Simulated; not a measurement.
```yaml
crystal:
  periodic: [false, false, false]
  atoms:
    - {symbol: Ca, position_ang: [-0.892441, 1.007608, 1.089513]}
    - {symbol: Ca, position_ang: [1.978874, -0.834341, 0.663872]}
    - {symbol: Ca, position_ang: [-0.272628, -1.647192, 2.704443]}
    - {symbol: Ca, position_ang: [-1.280781, -0.750114, -1.376298]}
    - {symbol: Ca, position_ang: [1.456664, 0.869474, 3.310934]}
    - {symbol: Ca, position_ang: [1.721745, 1.964849, -0.860137]}
    - {symbol: O, position_ang: [-1.478525, -1.947234, -3.029564]}
    - {symbol: O, position_ang: [2.782784, 0.117086, -1.289167]}
    - {symbol: O, position_ang: [-2.717895, 0.573888, -0.193761]}
    - {symbol: O, position_ang: [-0.360506, 1.569294, -1.288506]}
    - {symbol: O, position_ang: [-0.200008, -1.143473, 0.554579]}
    - {symbol: O, position_ang: [1.488862, 1.415350, 1.157233]}
    - {symbol: O, position_ang: [1.832637, -1.179436, 2.811700]}
    - {symbol: O, position_ang: [-0.620351, 0.415653, 3.188358]}
    - {symbol: H, position_ang: [3.064860, -0.327084, -2.097103]}
    - {symbol: H, position_ang: [-1.600830, -2.521228, -3.788748]}
    - {symbol: H, position_ang: [-3.665572, 0.509680, -0.034452]}
    - {symbol: H, position_ang: [-1.236879, 1.907211, -1.522906]}
basis:
  gaussian: {orbitals: def2-TZVP}
magnetization: {spin_polarized: true, initial_magnetization: 2}
hamiltonian: {xc: pbe0, dispersion: d4}
scf: {omitted_lower_state_checks: [starts]}
output: {orbitals: {seedname: orbitals}}
```

```sh
$ dft run in.yaml --threads 4 --pin off --events-out ev --progress --plain --max-ram 6963MiB
```

Problem. Does this run fit into the memory that it is given?

Solution. No. It has 488 basis functions, and the program plans for 11 GiB where 7 GiB are given.

Timing: the PBE0-D4/def2-TZVP single point behind this (18 atoms in its input) lasted 21 s of wall time on 4 threads of Arm Neoverse V2. The host was shared with other jobs. The program was a development build.
